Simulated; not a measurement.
Spin states of [Zn(OH)]+ ([OH][Zn+]). Each multiplicity (1, 3) was relaxed separately, from its own PBE0/def2-TZVP geometry; that of the singlet:

```xyz
3

Zn    -0.8815    -0.6829    -0.7331
O      0.4080    -0.1405     0.3274
H      0.4736     0.8233     0.4057
```

Charge 1. Energies are electronic, without zero-point terms. Only these multiplicities were tried. The multiplicity alone is fixed; the spatial state is the one that the search reached.

Results with frozen-core CCSD(T)/def2-TZVP (restricted for the singlet, unrestricted otherwise):

| state | ΔE (kcal/mol) | <S²> of the reference | point group | bonding | Hessian |
|---|---|---|---|---|---|
| singlet | 0.0 | 0.00 | Cs | same bonds | minimum |
| triplet | 36.9 | 2.01 | Cs | same bonds | minimum |

- singlet: distances Zn1–O2 1.761 Å.
- triplet: distances Zn1–O2 2.177 Å.

Frozen core orbitals: 6, fewer than the noble-gas cores hold.
